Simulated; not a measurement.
Reactions of C2H8GeOSe, SMILES `C[O][GeH]([CH3])[SeH]`.

Gas-phase electronic energies from the program, PBE0-D4/def2-TZVP geometries. CBS: MP2 limit from def2 TZ/QZ plus the TZ coupled-cluster correction, frozen cores. This one scheme is used for every species. Double bonds are as drawn, so ΔE can hold a change between cis and trans. Functionals use def2-TZVPP. def2 core potentials past Kr. For Ge, In, Se outer-core shells are correlated without core-valence functions, which leaves a few kJ/mol of doubt a bond. Scalar relativity is left out up to krypton. Each species was taken in one conformer, which may not be the lowest.

```tsv
reaction	CCSD(T)/CBS(def2) (kJ/mol)
`C[O][GeH]([CH3])[SeH]` + `C[SiH2][SiH](F)Cl` → `C[O][GeH]([Cl])[SeH]` + `C[SiH2][SiH](C)F`	20
`C[O][GeH]([CH3])[SeH]` + `CC(C)(C)N[Si](F)(F)F` → `C[O][GeH]([CH3])[NH]C(C)(C)C` + `F[Si](F)(F)[SeH]`	71
`C[O][GeH]([CH3])[SeH]` + `N[SiH2][SiH3]` → `N[SiH2][SeH]` + `C[O][GeH]([CH3])[SiH3]`	-19
`C[O][GeH]([CH3])[SeH]` + `O/C=C/BF` → `C[O][GeH]([F])[SeH]` + `CB/C=C/O`	?
`C[O][GeH]([CH3])[SeH]` + `[F][InH][F]` → `[F][In]([F])[SeH]` + `C[O][GeH2][CH3]`	-31
`C[O][GeH]([CH3])[SeH]` + `O[SiH2][SeH]` → `[CH3][GeH]([OH])[SeH]` + `CO[SiH2][SeH]`	2
`C[O][GeH]([CH3])[SeH]` + `C[SiH](F)Cl` → `C[Si](F)(Cl)[SeH]` + `C[O][GeH2][CH3]`	6
`C[O][GeH]([CH3])[SeH]` + `ClC1BC1` → `C[O][GeH2][SeH]` + `C[C@@H]1B[C@H]1Cl`	?
`C[O][GeH]([CH3])[SeH]` + `OP[SiH3]` → `OP[SiH2][SeH]` + `C[O][GeH2][CH3]`	?
`C[O][GeH]([CH3])[SeH]` + `[OH][GeH2][F]` → `[CH3][GeH2][SeH]` + `C[O][GeH]([OH])[F]`	-12
```

(1) Fill in the missing values. (An estimate is asked.)

Largest T1 diagnostic: 0.017, for `[F][InH][F]`.

Results:

(1) Computed: `C[O][GeH]([CH3])[SeH]` + `O/C=C/BF` → `C[O][GeH]([F])[SeH]` + `CB/C=C/O`: +78.7 kJ/mol; `C[O][GeH]([CH3])[SeH]` + `ClC1BC1` → `C[O][GeH2][SeH]` + `C[C@@H]1B[C@H]1Cl`: +42.2 kJ/mol; `C[O][GeH]([CH3])[SeH]` + `OP[SiH3]` → `OP[SiH2][SeH]` + `C[O][GeH2][CH3]`: +5.7 kJ/mol.

Wall-clock times of runs on species here (4 to 26 atoms): PBE0-D4/def2-TZVPP single point (29 runs), 1.2 to 15 s each on 2 to 6 threads, plus one NVIDIA H100 GPU for 3 of the runs; PBE0-D4/def2-TZVP vibrational analysis (18 runs), 33 s to 5.4 min each on 2 to 4 threads, plus one NVIDIA H100 GPU for one of the runs. They ran on various AMD EPYC, Arm Neoverse and Intel Xeon processors (where recorded). Some hosts and some GPUs were shared with other jobs. The program was a development build.
